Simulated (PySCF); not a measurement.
ethenoxy(silyl)silane (C2H8OSi2), SMILES [SiH3][SiH2]OC=C. Heavy atoms are numbered as in [CH2:1]=[CH:2][O:3][SiH2:4][SiH3:5]. Hydrogens are named by the atom that carries them.

Geometry optimised at PBE0-D3(BJ)/def2-SVP. The values are those of a single conformer.

The numbers are results of PBE/def2-TZVP (PySCF), not measurements.

ESP charges are fitted to the potential on shells at 1.4 to 2.0 van der Waals radii. Atomic charges (e), one atom of each kind:

| atom | Mulliken | meta-Löwdin | IAO | Löwdin | ESP fit |
|---|---|---|---|---|---|
| C1 (CH2) | -0.33 | -0.36 | -0.42 | -0.27 | -0.63 |
| C2 (CH) | 0.05 | 0.09 | 0.06 | -0.34 | 0.15 |
| O3 | -0.25 | -0.51 | -0.54 | 0.16 | -0.29 |
| Si4 (SiH2) | 0.24 | 0.58 | 0.67 | 0.09 | 0.36 |
| Si5 (SiH3) | 0.00 | 0.14 | 0.22 | 0.10 | -0.03 |
| H on C1 | 0.13 | 0.12 | 0.15 | 0.13 | 0.23 |
| H on C2 | 0.11 | 0.13 | 0.16 | 0.13 | 0.12 |
| H on Si4 | -0.02 | -0.07 | -0.10 | -0.02 | -0.05 |
| H on Si5 | -0.01 | -0.06 | -0.08 | -0.02 | -0.01 |

Problem. Give the Mayer and Wiberg (Löwdin basis) orders of the bonds. (Estimate from the structure and the level; the computed values follow.)

Solution. 
```json
[
 {"bond": "C1–C2", "Mayer": "1.83", "Wiberg": "2.17"},
 {"bond": "C2–O3", "Mayer": "1.13", "Wiberg": "1.68"},
 {"bond": "O3–Si4", "Mayer": "1.10", "Wiberg": "1.43"},
 {"bond": "Si4–Si5", "Mayer": "0.95", "Wiberg": "1.15"}
]
```
